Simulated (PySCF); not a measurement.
PySCF job for CH₄BrFOSi, SMILES [Si](O)(F)(Br)C, HF/def2-TZVP. Geometry optimised at PBE0-D3(BJ)/def2-SVP. The structure was generated by enumeration, and PubChem lists no compound with its InChIKey, so it may never have been made. Other conformers were not sampled.

```python
import numpy as np
from pyscf import gto, scf, dft, lo
from pyscf.data import radii
from pyscf.prop.polarizability import rks as pol

mol = gto.M(
    atom='''
    C     2.00711679   -0.20282273   -1.03080739
    Si    0.18486560   -0.13140600   -0.79204833
    O    -0.49972463   -1.52098545   -1.33522191
    F    -0.44128854    1.12762254   -1.59635359
    Br   -0.35354995    0.21109635    1.33556369
    H     2.43823878   -1.02667950   -0.44400616
    H     2.47356231    0.73958924   -0.70965254
    H     2.23971567   -0.36869841   -2.09380761
    H    -1.43869397   -1.65668220   -1.17478458
    ''',
    basis='def2-TZVP',
    charge=0,
    spin=0,
    max_memory=1600,
    verbose=4,
)
mf = scf.RHF(mol).density_fit(auxbasis='def2-universal-jkfit')
mf.conv_tol = 1e-10
mf.max_cycle = 100
mf.kernel()
mf.analyze()

# [left out here: the lines that compute and print the populations, bond orders and multipoles]
```

Program output:

```
PySCF version 2.14.0

[INPUT] verbose = 4
[INPUT] num. atoms = 9
[INPUT] num. electrons = 76
[INPUT] charge = 0
[INPUT] spin (= nelec alpha-beta = 2S) = 0
[INPUT] symmetry False subgroup None
[INPUT] Mole.unit = angstrom
[INPUT] Symbol           X                Y                Z      unit          X                Y                Z       unit  Magmom
[INPUT]  1 C      2.007116790000  -0.202822730000  -1.030807390000 AA    3.792901033116  -0.383279411537  -1.947943654278 Bohr   0.0
[INPUT]  2 Si     0.184865600000  -0.131406000000  -0.792048330000 AA    0.349345353853  -0.248321351125  -1.496754421119 Bohr   0.0
[INPUT]  3 O     -0.499724630000  -1.520985450000  -1.335221910000 AA   -0.944342688400  -2.874245939948  -2.523203725419 Bohr   0.0
[INPUT]  4 F     -0.441288540000   1.127622540000  -1.596353590000 AA   -0.833914482509   2.130897772486  -3.016671083066 Bohr   0.0
[INPUT]  5 Br    -0.353549950000   0.211096350000   1.335563690000 AA   -0.668112576854   0.398914287395   2.523849596014 Bohr   0.0
[INPUT]  6 H      2.438238780000  -1.026679500000  -0.444006160000 AA    4.607603520494  -1.940143072705  -0.839050040020 Bohr   0.0
[INPUT]  7 H      2.473562310000   0.739589240000  -0.709652540000 AA    4.674355317947   1.397621108275  -1.341048944202 Bohr   0.0
[INPUT]  8 H      2.239715670000  -0.368698410000  -2.093807610000 AA    4.232449213197  -0.696739017463  -3.956722940430 Bohr   0.0
[INPUT]  9 H     -1.438693970000  -1.656682200000  -1.174784580000 AA   -2.718737580363  -3.130675633442  -2.220021111562 Bohr   0.0

nuclear repulsion = 442.861026332865
number of shells = 78
number of NR pGTOs = 336
number of NR cGTOs = 202
basis = def2-TZVP
ecp = {}


[settings echo left out]
init E= -3075.44106357648
  HOMO = -0.368413449804866  LUMO = 0.0513847274057612  gap/eV = 11.42329
cycle= 1 E= -3076.04922544388  delta_E= -0.608  |g|= 0.701  |ddm|= 2.34
  HOMO = -0.43165700019687  LUMO = 0.111792439759528  gap/eV = 14.78801
cycle= 2 E= -3076.12335884459  delta_E= -0.0741  |g|= 0.422  |ddm|= 0.597
  HOMO = -0.427609296602001  LUMO = 0.11998250385437  gap/eV = 14.90073
cycle= 3 E= -3076.15142649554  delta_E= -0.0281  |g|= 0.0535  |ddm|= 0.209
  HOMO = -0.430063363970861  LUMO = 0.125095356248539  gap/eV = 15.10664
cycle= 4 E= -3076.15237533116  delta_E= -0.000949  |g|= 0.0123  |ddm|= 0.0653
  HOMO = -0.430251534785315  LUMO = 0.124333997661397  gap/eV = 15.09104
cycle= 5 E= -3076.15243427388  delta_E= -5.89e-05  |g|= 0.00342  |ddm|= 0.0168
  HOMO = -0.430265924382007  LUMO = 0.12451227137917  gap/eV = 15.09628
cycle= 6 E= -3076.15244012677  delta_E= -5.85e-06  |g|= 0.00111  |ddm|= 0.00489
  HOMO = -0.430345074824286  LUMO = 0.124467776949494  gap/eV = 15.09723
cycle= 7 E= -3076.15244084347  delta_E= -7.17e-07  |g|= 0.000361  |ddm|= 0.00179
  HOMO = -0.430392190869576  LUMO = 0.124475565549014  gap/eV = 15.09872
cycle= 8 E= -3076.15244092221  delta_E= -7.87e-08  |g|= 0.000125  |ddm|= 0.000611
  HOMO = -0.430389043553489  LUMO = 0.124475563544932  gap/eV = 15.09864
cycle= 9 E= -3076.15244092963  delta_E= -7.42e-09  |g|= 3.09e-05  |ddm|= 0.000188
  HOMO = -0.43039034650753  LUMO = 0.124476396623535  gap/eV = 15.09869
cycle= 10 E= -3076.15244093016  delta_E= -5.26e-10  |g|= 1.2e-05  |ddm|= 5.61e-05
  HOMO = -0.430391507584223  LUMO = 0.124476384568826  gap/eV = 15.09872
cycle= 11 E= -3076.15244093021  delta_E= -5.55e-11  |g|= 3.29e-06  |ddm|= 1.57e-05
  HOMO = -0.430391320901398  LUMO = 0.124476425222249  gap/eV = 15.09872
Extra cycle  E= -3076.15244093021  delta_E=    0  |g|= 1.71e-06  |ddm|= 4.73e-06
converged SCF energy = -3076.15244093021
**** SCF Summaries ****
Total Energy =                       -3076.152440930211924
Nuclear Repulsion Energy =             442.861026332864697
One-electron Energy =                -5164.232955684454282
Two-electron Energy =                 1645.219488421377946
Two-electron Coulomb Energy =         1780.404404520000753
DFT Exchange-Correlation Energy =     -135.184916098622807
HOMO-LUMO gap [eV] =                    15.098720429817934
**** MO energy ****
MO #1   energy= -490.019049849407  occ= 2
MO #2   energy= -68.8664142440858  occ= 2
MO #3   energy= -65.1620888525496  occ= 2
MO #4   energy= -58.5168290666364  occ= 2
MO #5   energy= -58.5161720061417  occ= 2
MO #6   energy= -58.5161507660257  occ= 2
MO #7   energy= -26.290600943135   occ= 2
MO #8   energy= -20.5831747845118  occ= 2
MO #9   energy= -11.2309511849222  occ= 2
MO #10  energy= -9.83578237977302  occ= 2
MO #11  energy= -7.44612582114404  occ= 2
MO #12  energy= -7.44233743440529  occ= 2
MO #13  energy= -7.44222317880507  occ= 2
MO #14  energy= -6.20426210987731  occ= 2
MO #15  energy= -4.31241130850782  occ= 2
MO #16  energy= -4.31200142088744  occ= 2
MO #17  energy= -4.31094211120371  occ= 2
MO #18  energy= -3.1878547818863   occ= 2
MO #19  energy= -3.18588034175117  occ= 2
MO #20  energy= -3.18573658744659  occ= 2
MO #21  energy= -3.18115396446348  occ= 2
MO #22  energy= -3.1811515252808   occ= 2
[...]
pop of  0 C 3dx2-y2       0.00417
pop of  0 C 4dxy          0.00075
pop of  0 C 4dyz          0.00009
pop of  0 C 4dz^2         0.00023
pop of  0 C 4dxz          0.00067
pop of  0 C 4dx2-y2       0.00012
pop of  0 C 4f-3          0.00005
pop of  0 C 4f-2          0.00002
pop of  0 C 4f-1          0.00023
pop of  0 C 4f+0          0.00098
pop of  0 C 4f+1          0.00033
pop of  0 C 4f+2          0.00014
pop of  0 C 4f+3          0.00113
pop of  1 Si 1s           2.00000
pop of  1 Si 2s           1.99983
pop of  1 Si 3s           0.78555
pop of  1 Si 4s           0.00730
pop of  1 Si 5s           0.00022
pop of  1 Si 2px          1.99999
pop of  1 Si 2py          1.99999
pop of  1 Si 2pz          1.99999
pop of  1 Si 3px          0.61490
pop of  1 Si 3py          0.42502
pop of  1 Si 3pz          0.50873
pop of  1 Si 4px          0.00954
pop of  1 Si 4py          0.01031
pop of  1 Si 4pz          0.01344
pop of  1 Si 5px          0.00180
pop of  1 Si 5py          0.00279
pop of  1 Si 5pz          0.00076
pop of  1 Si 6px          0.00003
pop of  1 Si 6py          0.00007
pop of  1 Si 6pz          0.00002
pop of  1 Si 3dxy         0.00938
pop of  1 Si 3dyz         0.01239
pop of  1 Si 3dz^2        0.01828
pop of  1 Si 3dxz         0.00943
pop of  1 Si 3dx2-y2      0.01540
pop of  1 Si 4dxy         0.00366
pop of  1 Si 4dyz         0.00371
pop of  1 Si 4dz^2        0.00383
pop of  1 Si 4dxz         0.00226
pop of  1 Si 4dx2-y2      0.00419
pop of  1 Si 4f-3         0.00188
pop of  1 Si 4f-2         0.00058
pop of  1 Si 4f-1         0.00244
pop of  1 Si 4f+0         0.00168
pop of  1 Si 4f+1         0.00122
pop of  1 Si 4f+2         0.00091
pop of  1 Si 4f+3         0.00109
pop of  2 O 1s            1.99999
pop of  2 O 2s            1.63008
pop of  2 O 3s            0.00228
pop of  2 O 4s            0.00157
pop of  2 O 5s            0.00009
pop of  2 O 2px           1.49499
pop of  2 O 2py           1.76044
pop of  2 O 2pz           1.87388
pop of  2 O 3px           0.00335
pop of  2 O 3py           0.00353
pop of  2 O 3pz           0.00464
pop of  2 O 4px           0.00178
pop of  2 O 4py           0.00306
pop of  2 O 4pz           0.00176
pop of  2 O 3dxy          0.00180
pop of  2 O 3dyz          0.00344
pop of  2 O 3dz^2         0.00262
pop of  2 O 3dxz          0.00142
pop of  2 O 3dx2-y2       0.00469
pop of  2 O 4dxy          0.00029
pop of  2 O 4dyz          0.00045
pop of  2 O 4dz^2         0.00027
pop of  2 O 4dxz          0.00012
pop of  2 O 4dx2-y2       0.00027
pop of  2 O 4f-3          0.00016
pop of  2 O 4f-2          0.00013
pop of  2 O 4f-1          0.00012
pop of  2 O 4f+0          0.00020
pop of  2 O 4f+1          0.00020
pop of  2 O 4f+2          0.00006
pop of  2 O 4f+3          0.00042
pop of  3 F 1s            1.99999
pop of  3 F 2s            1.84640
pop of  3 F 3s            0.00217
pop of  3 F 4s            0.00061
pop of  3 F 5s            0.00007
pop of  3 F 2px           1.92375
pop of  3 F 2py           1.85919
pop of  3 F 2pz           1.90603
pop of  3 F 3px           0.00265
pop of  3 F 3py           0.00089
pop of  3 F 3pz           0.00172
pop of  3 F 4px           0.00135
pop of  3 F 4py           0.00241
pop of  3 F 4pz           0.00158
pop of  3 F 3dxy          0.00219
pop of  3 F 3dyz          0.00289
pop of  3 F 3dz^2         0.00120
pop of  3 F 3dxz          0.00111
pop of  3 F 3dx2-y2       0.00187
pop of  3 F 4dxy          0.00036
pop of  3 F 4dyz          0.00047
pop of  3 F 4dz^2         0.00018
pop of  3 F 4dxz          0.00018
pop of  3 F 4dx2-y2       0.00029
pop of  3 F 4f-3          0.00003
pop of  3 F 4f-2          0.00007
pop of  3 F 4f-1          0.00005
pop of  3 F 4f+0          0.00004
pop of  3 F 4f+1          0.00001
pop of  3 F 4f+2          0.00005
pop of  3 F 4f+3          0.00005
pop of  4 Br 1s           1.99997
pop of  4 Br 2s           1.99949
pop of  4 Br 3s           1.99857
pop of  4 Br 4s           1.89375
pop of  4 Br 5s           0.00204
pop of  4 Br 6s           0.00197
pop of  4 Br 2px          1.99999
pop of  4 Br 2py          1.99999
pop of  4 Br 2pz          1.99999
pop of  4 Br 3px          1.99992
pop of  4 Br 3py          1.99992
pop of  4 Br 3pz          1.99987
pop of  4 Br 4px          1.91631
pop of  4 Br 4py          1.92916
pop of  4 Br 4pz          1.54713
pop of  4 Br 5px          0.00195
pop of  4 Br 5py          0.00084
pop of  4 Br 5pz          0.00217
pop of  4 Br 6px          0.00050
pop of  4 Br 6py          0.00053
pop of  4 Br 6pz          0.00153
pop of  4 Br 3dxy         1.99997
pop of  4 Br 3dyz         1.99997
pop of  4 Br 3dz^2        1.99996
pop of  4 Br 3dxz         1.99997
pop of  4 Br 3dx2-y2      1.99997
pop of  4 Br 4dxy         0.00046
pop of  4 Br 4dyz         0.00340
pop of  4 Br 4dz^2        0.01252
pop of  4 Br 4dxz         0.00471
pop of  4 Br 4dx2-y2      0.00033
pop of  4 Br 5dxy         0.00012
pop of  4 Br 5dyz         0.00037
pop of  4 Br 5dz^2        0.00036
pop of  4 Br 5dxz         0.00053
pop of  4 Br 5dx2-y2      0.00013
pop of  4 Br 6dxy         0.00001
pop of  4 Br 6dyz         0.00003
pop of  4 Br 6dz^2        0.00011
pop of  4 Br 6dxz         0.00003
pop of  4 Br 6dx2-y2      0.00001
pop of  4 Br 4f-3         0.00001
pop of  4 Br 4f-2         0.00012
pop of  4 Br 4f-1         0.00049
pop of  4 Br 4f+0         0.00110
pop of  4 Br 4f+1         0.00068
pop of  4 Br 4f+2         0.00011
pop of  4 Br 4f+3         0.00000
pop of  5 H 1s            0.86431
pop of  5 H 2s            0.00420
pop of  5 H 3s            0.00183
pop of  5 H 2px           0.00033
pop of  5 H 2py           0.00063
pop of  5 H 2pz           0.00029
pop of  6 H 1s            0.86629
pop of  6 H 2s            0.00429
pop of  6 H 3s            0.00182
pop of  6 H 2px           0.00037
pop of  6 H 2py           0.00079
pop of  6 H 2pz           0.00008
pop of  7 H 1s            0.86588
pop of  7 H 2s            0.00429
pop of  7 H 3s            0.00180
pop of  7 H 2px           0.00016
pop of  7 H 2py           0.00003
pop of  7 H 2pz           0.00104
pop of  8 H 1s            0.61567
pop of  8 H 2s            0.00806
pop of  8 H 3s            0.00565
pop of  8 H 2px           0.00107
pop of  8 H 2py           0.00128
pop of  8 H 2pz           0.00129
 [note: PySCF takes these on meta-Lowdin orbitals]
 ** Mulliken atomic charges  **
charge of    0C =     -0.59687
charge of    1Si =      1.52736
charge of    2O =     -0.79812
charge of    3F =     -0.55987
charge of    4Br =     -0.32106
charge of    5H =      0.12841
charge of    6H =      0.12635
charge of    7H =      0.12680
charge of    8H =      0.36699
Dipole moment(X, Y, Z, Debye):  0.54646, -1.01237, -0.24686
Mulliken charges [-0.5063  1.0741 -0.6351 -0.4055 -0.3012  0.139   0.1382  0.1386  0.3583] spin [0. 0. 0. 0. 0. 0. 0. 0. 0.]
lowdin charges [-0.4095 -0.1715 -0.1313 -0.0516  0.1758  0.1332  0.132   0.1332  0.1897] spin [0. 0. 0. 0. 0. 0. 0. 0. 0.]
meta_lowdin charges [-0.5969  1.5274 -0.7981 -0.5599 -0.3211  0.1284  0.1264  0.1268  0.367 ] spin [0. 0. 0. 0. 0. 0. 0. 0. 0.]
IAO charges [-0.7394  1.6422 -0.8482 -0.5889 -0.3171  0.1566  0.1544  0.1547  0.3857] spin [0. 0. 0. 0. 0. 0. 0. 0. 0.]
bond order C1-Si2: Mayer 1.048, Wiberg (Lowdin) 1.204
bond order Si2-O3: Mayer 1.133, Wiberg (Lowdin) 1.642
bond order Si2-F4: Mayer 0.971, Wiberg (Lowdin) 1.594
bond order Si2-Br5: Mayer 1.068, Wiberg (Lowdin) 1.683
bond order C1-H6: Mayer 0.948, Wiberg (Lowdin) 0.896
bond order C1-H7: Mayer 0.952, Wiberg (Lowdin) 0.897
bond order C1-H8: Mayer 0.950, Wiberg (Lowdin) 0.894
bond order Si2-H9: Mayer 0.029, Wiberg (Lowdin) 0.106
bond order O3-H9: Mayer 0.857, Wiberg (Lowdin) 1.012
dipole / D [ 0.5465 -1.0124 -0.2469] traceless quadrupole (Buckingham) / D A [[ 7.9893  4.6252 -1.0218]
 [ 4.6252 -3.8689  1.3924]
 [-1.0218  1.3924 -4.1205]]
ESP charges [-0.6975  0.8686 -0.6614 -0.3205 -0.2197  0.1873  0.1854  0.2308  0.4269]
Isotropic polarizability 52.0416153546
Polarizability anisotropy 10.1297035183
```

Self-consistency was reached.
